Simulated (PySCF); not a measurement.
Ground-state electric properties of a mixed set of molecules.

All values: PBE0/def2-SVPD (PySCF) at GFN2-xTB geometries, gas phase, one conformer each. Core orbitals are frozen in the response; Δα² is half the sum of the squared differences of the principal polarisabilities.

Question: Rank by mean static polarisability, highest first.
A. `C#CC=C=C`
B. `C=C(C)CC(Cl)Cl`
C. `CC(C)C(Cl)=C=O`
D. `O(CC)[C@H]1CCO1`
E. `C=C[C@H]1C=COCC1`

Answer: B (13.16 Å³), E (12.67 Å³), C (11.37 Å³), D (10.03 Å³), A (9.34 Å³).

Question: Rank by dipole moment, lowest first.
A. `C#CC=C=C`
B. `[CH3:1][O:2][C:3]1([CH3:4])[CH2:5][O:6][CH2:7]1` with C1–O2–C3–C4 -61°
C. `[CH2:1]=[CH:2][C@H:3]1[CH:4]=[CH:5][O:6][CH2:7][CH2:8]1` with C1–C2–C3–C4 121°, C2–C3–C4–C5 137°, C4–C5–O6–C7 10°, C5–O6–C7–C8 -42°, O6–C7–C8–C3 62°
D. `[CH3:1][CH2:2][CH2:3][C:4](=[O:5])[O:6][CH3:7]` with C1–C2–C3–C4 -65°, C2–C3–C4–O5 -60°, C3–C4–O6–C7 -179°
E. `[CH2:1]=[C:2]([CH2:3][Cl:4])[C:5]([CH3:6])=[O:7]` with C1–C2–C3–Cl4 0°, C1–C2–C5–C6 0°
F. `[CH3:1][CH:2]([CH3:3])[C:4]([Cl:5])=[C:6]=[O:7]` with C1–C2–C4–Cl5 61°

Answer: A (0.78 D), C (1.03 D), D (1.82 D), F (2.15 D), B (2.40 D), E (2.82 D).

All values together:

```
          SMILES  formula  μ (D)  HOMO (eV)  LUMO (eV)  α (Å³)  Δα (Å³)  electrons  α per electron (Å³)
 CC[C@@H](C)OC=O  C5H10O2   2.37      -8.25       0.11   10.14     1.91         56                0.181
C=C[C@H]1C=COCC1   C7H10O   1.03      -6.47       0.14   12.67     5.93         60                0.211
  CC(C)C(Cl)=C=O  C5H7ClO   2.15      -6.70      -1.94   11.37     3.78         62                0.183
        C#CC=C=C     C5H4   0.78      -7.07      -0.76    9.34     8.92         34                0.275
  C=C(CCl)C(C)=O  C5H7ClO   2.82      -7.72      -1.94   11.36     5.11         62                0.183
     COC1(C)COC1  C5H10O2   2.40      -7.31       0.58    9.90     1.28         56                0.177
  C=C(C)CC(Cl)Cl  C5H8Cl2   2.32      -7.55      -0.41   13.16     3.88         72                0.183
      CCCC(=O)OC  C5H10O2   1.82      -8.01       0.17   10.10     2.38         56                0.180
   CCO[C@H]1CCO1  C5H10O2   1.03      -7.57       0.87   10.03     2.67         56                0.179
```

Conformers: `[CH3:1][CH2:2][C@@H:3]([CH3:4])[O:5][CH:6]=[O:7]` with C1–C2–C3–C4 175°, C2–C3–O5–C6 150°, C3–O5–C6–O7 0°; `[CH2:1]=[CH:2][C@H:3]1[CH:4]=[CH:5][O:6][CH2:7][CH2:8]1` with C1–C2–C3–C4 121°, C2–C3–C4–C5 137°, C4–C5–O6–C7 10°, C5–O6–C7–C8 -42°, O6–C7–C8–C3 62°; `[CH3:1][CH:2]([CH3:3])[C:4]([Cl:5])=[C:6]=[O:7]` with C1–C2–C4–Cl5 61°; `[CH2:1]=[C:2]([CH2:3][Cl:4])[C:5]([CH3:6])=[O:7]` with C1–C2–C3–Cl4 0°, C1–C2–C5–C6 0°; `[CH3:1][O:2][C:3]1([CH3:4])[CH2:5][O:6][CH2:7]1` with C1–O2–C3–C4 -61°; `[CH2:1]=[C:2]([CH3:3])[CH2:4][CH:5]([Cl:6])[Cl:7]` with C1–C2–C4–C5 -114°, C2–C4–C5–Cl6 60°; `[CH3:1][CH2:2][CH2:3][C:4](=[O:5])[O:6][CH3:7]` with C1–C2–C3–C4 -65°, C2–C3–C4–O5 -60°, C3–C4–O6–C7 -179°; `[CH3:1][CH2:2][O:3][C@H:4]1[CH2:5][CH2:6][O:7]1` with C1–C2–O3–C4 75°, C2–O3–C4–C5 179°.

How closely does the mean polarisability follow the number of electrons in this set?

The correlation coefficient is 0.78; α per electron runs from 0.177 to 0.275 Å³.

Time and hardware: 9 timed runs behind this (TDDFT PBE0/def2-SVPD; inputs of 9 to 18 atoms) took 12 to 83 s of wall time each (median 37 s), on one thread of various Arm Neoverse and Intel Xeon processors. The hosts were shared with other jobs, which can slow a run.
